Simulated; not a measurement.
## Molecular dynamics of CH$_{4}$Cl$_{3}$Ga

Input:

```yaml
crystal:
  periodic: [false, false, false]
  atoms:
    - { symbol: Ga, position_ang: [-0.11554, -0.946051, 0.455798] }
    - { symbol: C, position_ang: [-0.364642, 0.900761, -0.425774] }
    - { symbol: Cl, position_ang: [-0.536837, -2.614015, -0.813635] }
    - { symbol: Cl, position_ang: [-0.700529, -0.999999, 2.510087] }
    - { symbol: H, position_ang: [1.067233, 0.406682, -0.193636] }
    - { symbol: Cl, position_ang: [2.247305, -0.423318, 0.287915] }
    - { symbol: H, position_ang: [0.318457, 1.488546, -1.066838] }
    - { symbol: H, position_ang: [-1.177389, 0.618126, -1.113719] }
    - { symbol: H, position_ang: [-0.738061, 1.569267, 0.359902] }
basis:
  gaussian: { orbitals: def2-SVP }
hamiltonian:
  xc: r2scanh
  dispersion: d4
md:
  timestep: 0.5
  n_steps: 200
  ensemble: nve
  temperature: 300.0
  initial_velocities: maxwell_boltzmann
  seed: 9861
```

Launched with:

```bash
$ dft run input.yaml --threads 4 --pin off --max-ram 5120MiB --backend cpu --events-out ev --progress --plain --runs-dir out
```

It starts at the highest image of a converged band. Of that band: Neighbouring images differ by up to 1.5 eV, so the band resolves the path poorly. A vibrational analysis at the climbing image gives one clearly imaginary mode, 971i cm⁻¹: a first-order saddle point.

Output, in part (step lines, the closing report, with atoms numbered from 0):

```
md step     0: t =     0.00 fs  T =   300.0 K  F+E_penalty+E_count = -91028.55671660 eV  E_kin = 0.271446 eV  conserved = -91028.28527060 eV  (27 SCF iters)
md step     1: t =     0.50 fs  T =   296.5 K  F+E_penalty+E_count = -91028.55350461 eV  E_kin = 0.268296 eV  conserved = -91028.28520839 eV  (30 SCF iters)
md step     2: t =     1.00 fs  T =   287.3 K  F+E_penalty+E_count = -91028.54500437 eV  E_kin = 0.259961 eV  conserved = -91028.28504306 eV  (30 SCF iters)
md step     3: t =     1.50 fs  T =   275.2 K  F+E_penalty+E_count = -91028.53381000 eV  E_kin = 0.248980 eV  conserved = -91028.28483023 eV  (24 SCF iters)
md step     4: t =     2.00 fs  T =   263.7 K  F+E_penalty+E_count = -91028.52325672 eV  E_kin = 0.238615 eV  conserved = -91028.28464218 eV  (23 SCF iters)
md step     5: t =     2.50 fs  T =   256.1 K  F+E_penalty+E_count = -91028.51628987 eV  E_kin = 0.231747 eV  conserved = -91028.28454264 eV  (23 SCF iters)
md step     6: t =     3.00 fs  T =   254.1 K  F+E_penalty+E_count = -91028.51447083 eV  E_kin = 0.229908 eV  conserved = -91028.28456315 eV  (24 SCF iters)
md step     7: t =     3.50 fs  T =   257.3 K  F+E_penalty+E_count = -91028.51748445 eV  E_kin = 0.232793 eV  conserved = -91028.28469158 eV  (24 SCF iters)
[... lines left out ...]
Total energy: -91028.95334287 eV, -3345.2523337099 hartree
Atom 0 at    -0.567478    -0.876385     0.326561 Å, force     0.470677     0.185981     0.742064 eV/Å
Atom 1 at    -0.670788     0.818067    -0.572859 Å, force     0.018776     0.324036    -0.108559 eV/Å
Atom 2 at    -0.650989    -2.733878    -0.663345 Å, force    -0.042267    -0.541144    -0.430741 eV/Å
Atom 3 at    -0.534463    -1.188513     2.467137 Å, force    -0.038282     0.198531    -0.242058 eV/Å
Atom 4 at     3.138690     0.922678    -0.117869 Å, force     0.002875    -0.632478     0.332283 eV/Å
Atom 5 at     3.147395    -0.231652     0.496364 Å, force    -0.158975     0.604649    -0.354975 eV/Å
Atom 6 at    -0.284646     0.791510    -1.596537 Å, force     0.144615    -0.223549    -0.076549 eV/Å
Atom 7 at    -1.752505     0.972297    -0.668372 Å, force    -0.153117     0.339639     0.065144 eV/Å
Atom 8 at    -0.203661     1.667264    -0.045474 Å, force    -0.244302    -0.255664     0.073391 eV/Å
Dipole moment:     0.100272     0.806210    -0.455496 e Å
```

The steps, from the saved trajectory:

```csv
time (fs),T (K),potential energy less start (eV),conserved less start (meV/atom)
0.0,300,0.000,0.00
3.0,254,0.042,0.08
6.0,263,0.034,0.02
9.0,247,0.049,0.06
12.0,270,0.027,0.05
15.0,294,0.005,0.03
18.0,316,-0.014,0.07
21.0,411,-0.100,0.00
24.0,438,-0.125,0.08
27.0,539,-0.216,-0.01
30.0,532,-0.210,0.06
33.0,553,-0.229,0.03
36.0,557,-0.233,0.03
39.0,572,-0.246,0.05
42.0,603,-0.274,0.00
45.0,569,-0.242,0.08
48.0,611,-0.281,0.00
51.0,580,-0.253,0.06
54.0,572,-0.246,0.02
57.0,548,-0.224,0.04
60.0,556,-0.232,0.05
63.0,581,-0.254,0.03
66.0,602,-0.273,0.05
69.0,651,-0.317,0.02
72.0,684,-0.347,0.03
75.0,691,-0.353,0.04
78.0,705,-0.366,0.02
81.0,692,-0.354,0.07
84.0,737,-0.396,0.00
87.0,730,-0.388,0.05
90.0,752,-0.408,0.03
93.0,771,-0.426,0.02
96.0,754,-0.410,0.06
99.0,755,-0.412,-0.01
```

All steps were run. The conserved energy stayed within 0.09 meV per atom of its start (net change -0.00011 meV per atom), so the integration is sound. The system heated up, since it started high on the potential surface and ran downhill. A run of 0.1 ps of so small a system gives no equilibrium averages. The orbitals stay closed-shell, which can raise the energy where a bond breaks towards radicals; this wasn't checked here.

The step under study would form Ga1–Cl6, C2–H5 and break Ga1–C2, H5–Cl6. These pairs go: Ga1–Cl6 2.43 → 3.77 Å, C2–H5 1.53 → 3.84 Å, Ga1–C2 2.06 → 1.92 Å, H5–Cl6 1.52 → 1.31 Å. In the last frame they stand as before the step (other bonds may differ from the relaxed reactants and products). Also parted: Ga1–H5 1.91 → 4.14 Å. It ends as CH3Cl2Ga + ClH. Pairs count as bonded within 1.25 times the sum of covalent radii (0.12 Å more for H–H).

Last frame:

```xyz
9
Properties=species:S:1:pos:R:3
Ga -0.568 -0.876 0.327
C -0.671 0.818 -0.573
Cl -0.651 -2.734 -0.663
Cl -0.534 -1.188 2.467
H 3.139 0.923 -0.118
Cl 3.147 -0.232 0.496
H -0.285 0.791 -1.597
H -1.752 0.972 -0.668
H -0.204 1.667 -0.045
```

The run took 21 min on 4 threads of Arm Neoverse N1, with other jobs on the host, peak memory 0.37 GiB.
